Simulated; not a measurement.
A structure drawn as `BrC1BC1`, with this starting geometry:

```xyz
8

Br   -0.1541   -0.7270    2.1653
C    -0.1416    0.3904    0.6661
B     0.9747   -0.0563   -0.3779
C    -0.5762   -0.1750   -0.5982
H    -0.3039    1.4993    0.7559
H     2.1198   -0.1233   -0.7558
H    -1.0307    0.4606   -1.3444
H    -0.8880   -1.2687   -0.5110
```

Charge 0, multiplicity 1.

Question: Does it keep its bonds when the program relaxes it at PBE-D4/def2-SVP and then PBE0-D4/def2-TZVP?

Answer: Yes, every drawn bond is still there and no new one forms.

Question: Give the relaxed structure. (An estimate is asked.)

Answer: The calculation gave: 
Z-matrix (Å, degrees):
```
C
B 1 1.523
C 1 1.528 2 59.9
Br 1 1.926 2 111.2 3 109.0
H 1 1.081 2 129.1 3 -105.5
H 2 1.182 1 147.6 3 -171.0
H 3 1.086 1 120.7 2 111.6
H 3 1.089 1 112.9 2 -111.0
```
All modes are real.

Atoms count as bonded under 1.1 times the sum of their covalent radii (H–H under 0.85 Å, pairs among N, O and F under 1.55 Å), and a drawn bond as lost past 1.3 times.

Wall times of runs on this molecule (8 atoms): PBE0-D4/def2-SVP single point, 1.4 s; PBE0-D4/def2-TZVP relaxation, 47 s; PBE0-D4/def2-TZVP vibrational analysis, 2.2 min. They ran on 2 threads of Arm Neoverse V2. The hosts were shared, so the times are rough. The program was a development build.
